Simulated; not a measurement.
Bi27+, 56 electrons, occupied as [Kr] 4d10 4f10 (the NIST ground configuration).

Method: Dirac Kohn-Sham, PBE, spin-unpolarised, spherical densities, point nucleus; open shells are shared between the two j in proportion to 2j + 1; computed with a radial shooting solver on a logarithmic mesh with Libxc functionals.

Energy parts (eV):
total: -578166.13
kinetic: 677609.63
electron-nucleus: -1419797.87
Hartree: 174000.87
exchange-correlation: -9978.77

Orbitals (lengths in bohr, moments of r in powers of bohr; <r^-3> diverges for s and p1/2):
orbital,occ.,eigenvalue (eV),<r^-3>
1s1/2,2,-91354.66,-
2s1/2,2,-17073.57,-
2p1/2,2,-16435.20,-
2p3/2,4,-14113.82,24430
3s1/2,2,-4734.217,-
3p1/2,2,-4446.874,-
3p3/2,4,-3925.079,5823
3d3/2,4,-3456.414,1024
3d5/2,6,-3345.679,831.2
4s1/2,2,-1671.912,-
4p1/2,2,-1546.256,-
4p3/2,4,-1409.747,1545
4d3/2,4,-1205.590,253.9
4d5/2,6,-1179.027,202.6
4f5/2,4.28571,-915.8496,48.93
4f7/2,5.71429,-909.0679,46.57

The highest occupied level is 4f7/2 at -909.07 eV. For comparison, the ionisation energy in NIST's Atomic Spectra Database is 930 eV (theoretical). In exact Kohn-Sham theory the highest level is minus the ionisation energy, but local and semilocal functionals leave it too shallow, through self-interaction and a potential that decays too fast; potentials with the right tail come closer. The density falls to 0.001 e/bohr^3 at r = 1.25 bohr.

Beside tabulated values, note that spin-unpolarised runs miss the spin-polarisation part of the exchange energy of open shells.

Cost: the calculation behind this needed 0.17 s on one thread (processor not recorded).
